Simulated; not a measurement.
All-electron atom: Rb2+ in [Ar] 3d9.5 4s2 4p5 4f0.5 (fractional occupations, a model configuration). Calculated with a radial shooting solver on a logarithmic mesh with Libxc functionals: Dirac Kohn-Sham, BLYP, spin-unpolarised, spherical densities, point nucleus; open shells fill j = l - 1/2 first.

Unscreened Slater integrals over Kohn-Sham orbitals (hartree). Large and small components are both included. Empty in this configuration: 4f7/2.

F0(4f5/2,4f5/2): 0.15013
F2(4f5/2,4f5/2): 0.079469
F4(4f5/2,4f5/2): 0.051967
F0(4f5/2,4p3/2): 0.19291
F2(4f5/2,4p3/2): 0.032038
G2(4f5/2,4p3/2): 0.011171
G4(4f5/2,4p3/2): 0.0072381
F0(4f5/2,4p1/2): 0.19299
G2(4f5/2,4p1/2): 0.010572
F0(4f5/2,4s1/2): 0.19341
G3(4f5/2,4s1/2): 0.0055520
F0(4f5/2,4f7/2): 0.15013
F2(4f5/2,4f7/2): 0.079468
F4(4f5/2,4f7/2): 0.051966
G2(4f5/2,4f7/2): 0.079466
G4(4f5/2,4f7/2): 0.051965
G6(4f5/2,4f7/2): 0.038078
F0(4p3/2,4p3/2): 0.56764
F2(4p3/2,4p3/2): 0.29883
F0(4p3/2,4p1/2): 0.57291
G2(4p3/2,4p1/2): 0.30125
F0(4p3/2,4s1/2): 0.60402
G1(4p3/2,4s1/2): 0.40530
F0(4p3/2,4f7/2): 0.19290
F2(4p3/2,4f7/2): 0.032029
G2(4p3/2,4f7/2): 0.011166
G4(4p3/2,4f7/2): 0.0072351
F0(4p1/2,4p1/2): 0.57837
F0(4p1/2,4s1/2): 0.61061
G1(4p1/2,4s1/2): 0.41327
F0(4p1/2,4f7/2): 0.19297
G4(4p1/2,4f7/2): 0.0068429
F0(4s1/2,4s1/2): 0.64964
F0(4s1/2,4f7/2): 0.19340
G3(4s1/2,4f7/2): 0.0055488
F0(4f7/2,4f7/2): 0.15012
F2(4f7/2,4f7/2): 0.079467
F4(4f7/2,4f7/2): 0.051966
F6(4f7/2,4f7/2): 0.038079

Timing: the calculation behind this took 0.12 s of wall time on one thread of Arm Neoverse V2. The host was shared, so the time is rough.
